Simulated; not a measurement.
`[GaH2][B]1B[SiH2]1` + H–F → `FB1B[SiH2]1` + `[GaH3]` at 500 K and 1 bar (cleavage of the B–Ga bond).

Program: an electronic-structure code. Geometries: PBE0-D4/def2-TZVP. ΔE: electronic, gas phase. CBS: MP2 limit from def2 TZ/QZ plus the TZ coupled-cluster correction, frozen cores. This one scheme is used for every species. For Ga outer-core shells are correlated without core-valence functions, which leaves a few kJ/mol of doubt a bond. Scalar relativity is left out up to krypton.

```csv
species,CCSD(T)/CBS energy (Eh),H − E (kJ/mol),S (J/(mol·K))
`[GaH2][B]1B[SiH2]1`,-2265.51334,166.6,421.8
H–F,-100.39570,39.4,188.7
`FB1B[SiH2]1`,-440.23019,126.4,356.2
`[GaH3]`,-1925.70545,69.3,243.1
```

H − E and S are ideal-gas, rigid-rotor, harmonic terms from PBE0-D4/def2-TZVP, for one conformer and one mirror image of each species. 1 Eh = 2625.50 kJ/mol, R = 8.31446 J/(mol·K).

Problem. By hand: ΔE, ΔH, ΔS and ΔG.

Solution. ΔE = (-440.23019) + (-1925.70545) − (-2265.51334) − (-100.39570) = -0.02660 Eh = -69.8 kJ/mol. Δ(H − E) = 126.4 + 69.3 − 166.6 − 39.4 = -10.3, so ΔH = -80.1 kJ/mol. ΔS = 356.2 + 243.1 − 421.8 − 188.7 = -11.2 J/(mol·K). ΔG = -80.1 − 500 × (-11.2)/1000 = -74.5 kJ/mol.

Problem. By hand: the equilibrium constant, and the temperature at which ΔG would vanish if ΔH and ΔS stayed fixed.

Solution. log₁₀ K = −ΔG/(RT ln 10) = 7.8. ΔG = 0 at ΔH/ΔS = 7152 K, far beyond where these terms or the molecules hold.

The number of gas molecules stays the same, so ΔS is small and ΔH decides. A doubt of 5 kJ/mol in ΔE shifts log₁₀ K by 0.5 here. Other conformers and mirror images would add mixing entropy, several J/(mol·K) or more a flexible species. These are equilibria of isolated gas molecules and say nothing of rates. Largest T1 diagnostic: 0.016 (customary marks: 0.02 for closed shells, 0.045 for open ones).

Wall times of runs on species here (2 to 9 atoms): PBE0-D4/def2-TZVP relaxation (4 runs), 0.76 s to 1.9 min each; PBE0-D4/def2-TZVP vibrational analysis (4 runs), 1.2 s to 3.6 min each. They ran on 2 threads of Arm Neoverse V1 (where recorded). Some hosts were shared with other jobs. The program was a development build.
